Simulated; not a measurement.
Gas-phase electronic energies from the program, PBE0-D4/def2-TZVP geometries. CBS: MP2 limit from def2 TZ/QZ plus the TZ coupled-cluster correction, frozen cores. Functionals use def2-TZVPP. Each species was taken in one conformer, which may not be the lowest.

Consider the redistribution: `CO[Si]([SiH3])(Cl)Cl` + `NC1O[SiH2]O1` → `CO[Si](N)([SiH3])Cl` + `ClC1O[SiH2]O1`.

**Question.** Is it downhill or uphill in electronic energy at CCSD(T)/CBS, and by how much? (Best estimate.)

**Answer.** The program gave: Uphill: ΔE = +64.0 kJ/mol.

**Question.** What do these levels give: PBE-D4, CCSD/def2-TZVPP, CCSD(T)/def2-TZVPP, SCS-MP2/def2-QZVPP, HF/CBS(def2), CCSD/CBS(def2)? (An estimate is asked.)

**Answer.** Computed: PBE-D4 63.9, CCSD/def2-TZVPP 64.3, CCSD(T)/def2-TZVPP 63.4, SCS-MP2/def2-QZVPP 64.0, HF/CBS(def2) 68.3, CCSD/CBS(def2) 64.9 kJ/mol.

Largest T1 diagnostic among the species: 0.012.

In def2-TZVPP, CCSD(T) changes the Hartree–Fock value by −5.7 kJ/mol (the triples alone add −0.9 kJ/mol) and MP2 changes it by −4.1 kJ/mol.

Wall-clock time of a run on species here: PBE0-D4/def2-TZVP vibrational analysis, 2 min. It ran on 2 threads of Arm Neoverse V1. Shared host; development build.
